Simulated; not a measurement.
Problem. Species: Fm XXXI. Configuration: [Xe] 4f14 5d2. All-electron calculation, non-relativistic Kohn-Sham, PBE, spin-polarised, spherical densities, point nucleus; open shells are filled with parallel spins first (spin-orbit coupling, left out, can overturn this in heavy ions); relativity is left out, which matters for an element this heavy. Program: a radial shooting solver on a logarithmic mesh with Libxc functionals. Some entries of the table are withheld. Estimate them.

orbital,occ.,eigenvalue (eV),<r> (bohr),r(max) (bohr)
1s up,1,-120322.6,0.01511,0.01004
1s down,1,-120322.6,0.01511,0.01004
2s up,1,-21938.06,0.06304,0.05418
2s down,1,-21937.19,0.06304,0.05418
2p up,3,-21312.66,0.05311,0.04189
2p down,3,-21311.98,0.05311,0.04189
3s up,1,-6307.426,0.1558,0.1456
3s down,1,-6307.033,0.1558,0.1456
3p up,3,-5996.649,0.1474,0.1361
3p down,3,-5996.276,0.1474,0.1361
3d up,5,-5417.166,0.1272,0.1057
3d down,5,-5416.595,0.1272,0.1057
4s up,1,-2257.988,0.3253,0.3129
4s down,1,-2257.411,0.3252,0.3129
4p up,3,-2109.859,0.3229,0.3086
4p down,3,-2109.225,0.3228,0.3086
4d up,5,-1833.141,0.3152,0.2945
4d down,5,-1832.362,0.3151,0.2945
4f up,7,-1447.868,0.2944,0.2446
4f down,7,-1447.088,0.2942,0.2446
5s up,1,-1068.294,0.6119,0.6067
5s down,1,-1064.321,0.6117,0.6061
5p up,3,-1002.697,0.6225,0.6156
5p down,3,-998.7196,0.6224,0.6150
5d up,2,(1),0.6438,0.6324
5d down,0,(2),0.6439,0.6319

Solution. 
(1) 5d up eigenvalue (eV): -883.4598
(2) 5d down eigenvalue (eV): -879.5136

Timing: the calculation behind this took 0.18 s of wall time on one thread (processor not recorded).
